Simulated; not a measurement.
`[SiH3][CH](S)[GaH2]` + `OC(O)F` → `OC(O)(F)[SiH3]` + `S[CH2][GaH2]`  (formal exchange of groups at the Si–C bond)

Computed with an electronic-structure code on PBE0-D4/def2-TZVP structures; ΔE is electronic, products minus reactants. CCSD(T)/CBS adds triple-zeta CCSD(T) − MP2 to the extrapolated MP2 energy (def2 sets, frozen cores). DFT in def2-TZVPP. B3LYP here is the variant with VWN-RPA as its local correlation; programs differ in this. For Ga outer-core shells are correlated without core-valence functions, which leaves a few kJ/mol of doubt a bond. Scalar relativity is left out up to krypton. Each species was taken in one conformer, which may not be the lowest. Close contacts that the SMILES don't draw, and that count in the energies: Ga···S 2.58 Å in `[SiH3][CH](S)[GaH2]`; Ga···S 2.62 Å in `S[CH2][GaH2]`.

| level | ΔE (kJ/mol) | difference from CCSD(T)/CBS |
| --- | --- | --- |
| PBE0-D4 | 43.6 | -0.9 |
| ωB97X-V | 38.2 | -6.3 |
| ωB97M-V | 38.8 | -5.7 |
| B2PLYP | 39.3 | -5.2 |
| r2SCAN | 38.1 | -6.4 |
| PBE0 | 40.6 | -3.9 |
| B3LYP | 33.0 | -11.5 |
| HF/def2-TZVPP | 43.7 | -0.8 |
| MP2/def2-TZVPP | 50.6 | 6.1 |
| SCS-MP2/def2-TZVPP | 47.2 | 2.7 |
| CCSD(T)/def2-TZVPP | 45.2 | 0.7 |
| HF/def2-QZVPP | 43.5 | -1.0 |
| MP2/def2-QZVPP | 50.1 | 5.6 |
| SCS-MP2/def2-QZVPP | 46.6 | 2.1 |
| MP2/CBS(def2) | 49.9 | 5.4 |
| CCSD/CBS(def2) | 44.3 | -0.2 |
| CCSD(T)/CBS | 44.5 | 0 |

Largest T1 diagnostic among the species: 0.013.

The D4 term adds +5.4 kJ/mol with B3LYP and +3.0 kJ/mol with PBE0; it sums over pairs of atoms, weighted by their polarisabilities, and B3LYP, whose exchange is more repulsive, gets the larger term. From PBE to PBE0 (25 % exact exchange), in def2-TZVPP and without D4, ΔE moves by +6.6 kJ/mol.

CCSD(T)/CBS has its own doubt, a few kJ/mol and more with outer-core shells, so smaller differences from it don't rank the levels.

Wall-clock times of runs on species here (7 to 11 atoms): PBE0-D4/def2-TZVPP single point (4 runs), 2.1 to 3.3 s each; wB97X-V/def2-TZVPP single point (4 runs), 4.8 to 8 s each; wB97M-V/def2-TZVPP single point (4 runs), 7.5 to 13 s each; MP2/def2-QZVPP single point (4 runs), 12 to 20 s each; CCSD(T)/def2-TZVPP single point (4 runs), 44 s to 1.8 min each; PBE0-D4/def2-TZVP vibrational analysis (3 runs), 60 s to 1.7 min each. They ran on 2 to 4 threads of various Arm Neoverse and Intel Xeon processors. The hosts were shared, and the program was a development build.
